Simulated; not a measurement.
All-electron atom: Fr+ in [Rn].

All-electron calculation, scalar-relativistic Kohn-Sham, PBE, spin-polarised, spherical densities, finite nucleus; Fermi nuclear charge, rms radius 5.6951 fm. Program: a radial shooting solver on a logarithmic mesh with Libxc functionals.

Energy parts (eV):
| part | energy |
|---|---|
| total | -659828.56 |
| kinetic | 758984.03 |
| electron-nucleus | -1656372.59 |
| Hartree | 249196.45 |
| exchange-correlation | -11636.46 |

Orbitals (lengths in bohr, moments of r in powers of bohr; r(90%) holds 90 % of the orbital's charge):
orbital  occ.  eigenvalue (eV)  r(90%)
1s          2        -101314.1  0.0273
2s          2        -18540.73  0.0970
2p          6        -15681.35  0.0934
3s          2        -4577.704   0.236
3p          6        -3771.363   0.245
3d         10        -3009.222   0.230
4s          2        -1111.497   0.501
4p          6        -847.4365   0.542
4d         10        -560.7334   0.580
4f         14        -249.5246   0.622
5s          2        -226.8456    1.06
5p          6        -148.8712    1.21
5d         10         -62.9352    1.52
6s          2         -33.6984    2.53
6p          6         -17.4178    3.27
7s          0          -5.9375    6.68

The highest occupied level is 6p at -17.418 eV. Summed over all electrons, <r^2> = 65.36 bohr^2, which gives a Langevin (diamagnetic) susceptibility term of -51.8 x 10^-6 cm^3/mol.

Run time: the run behind this needed 12 s of wall time on one thread (processor not recorded).
